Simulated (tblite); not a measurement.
CH11NOSi3.
Z-matrix (Å and degrees, GFN2-xTB geometry), rows numbered from 1:
```
C 
N   1  1.4401
Si  2  1.7307  1  121.10
Si  3  2.3354  2  114.03  1    52.12
Si  3  2.3026  2  104.66  1  -177.75
O   5  1.6335  3  107.55  2   172.68
H   1  1.0879  2  108.40  3    40.55
H   1  1.0915  2  110.41  3   159.42
H   1  1.0971  2  112.84  3   -79.03
H   2  1.0087  1  111.28  3   145.96
H   3  1.4910  2  101.29  1   -61.74
H   4  1.4709  3  114.53  2   -71.38
H   4  1.4711  3  112.48  2    47.73
H   4  1.4665  3  112.83  2   167.52
H   5  1.4631  3  115.47  2   -77.30
H   5  1.4713  3  117.07  2    50.53
H   6  0.9517  5  122.08  3   -65.25
```

Computed with GFN2-xTB (tblite): harmonic, unscaled wavenumbers at the GFN2-xTB geometry, gas phase. Errors from tens to a few hundred cm⁻¹ against measured bands are possible. Modes of hydrogen on silicon can be 10 to 20 % off. One conformer, not necessarily the lowest.

Harmonic wavenumbers (cm⁻¹): 27.5, 31.2, 68.1, 83.9, 103.6, 133.3, 180.6, 206.2, 246.8, 286.8, 372.5, 390.3, 415.2, 440.2, 497.5, 523.4, 614.0, 622.7, 692.6, 736.1, 780.1, 794.5, 798.5, 812.5, 815.2, 834.7, 873.5, 1064.1, 1110.4, 1151.4, 1363.3, 1425.9, 1497.1, 1505.0, 1996.2, 2162.9, 2181.6, 2190.3, 2225.0, 2246.3, 2889.3, 2974.8, 3026.0, 3445.7, 3694.3.

A = 2096, B = 1117, C = 782.7 MHz; mass 137.015 u (most abundant isotopes); point group C1, symmetry number 1.

What is the zero-point energy?

Half the sum of the wavenumbers: 25266 cm⁻¹ = 72.24 kcal/mol.

What is S at 298.15 K and 1 bar for an ideal gas of classical rigid rotors and harmonic oscillators?

Translation 40.68, rotation 29.55, vibration 41.80: S = 112.0 cal/(mol K).

And Cp and H(298.15 K) − H(0)?

Cp = 44.38 cal/(mol K), of which vibrations give 36.43 (their classical limit is 45 R = 89.4); H(298.15 K) − H(0) = 8.38 kcal/mol without the zero-point energy, 6.01 from vibrations.

Blend soft modes into free rotors: weight 1/[1 + (100 cm⁻¹/ν̃)⁴] for the oscillator and the rest for a rotor with moment μB/(μ + B), μ = h/(8π²ν), B = 10⁻⁴⁴ kg m². What vibrational entropy results?

36.58 cal/(mol K) in place of 41.80, which changes −T·S at 298.15 K by +1.55 kcal/mol.

What must be added to the electronic energy to get the Gibbs energy at 298.15 K and 1 bar?

ZPE + [H(298.15 K) − H(0)] − T·S = 72.24 + 8.38 − 33.40 = 47.22 kcal/mol.

Hindered rotation and anharmonicity are outside this model. Other conformers, if any are populated, would add a mixing term that is left out. The structure is chiral; the term R ln 2 for an equal mix with its mirror image is left out.

Hardware: Arm Neoverse N1, one thread, shared host with 64 logical CPUs at a one-minute load of 61. Cost: 1.2 s. This covers the Hessian and the dipole derivatives.
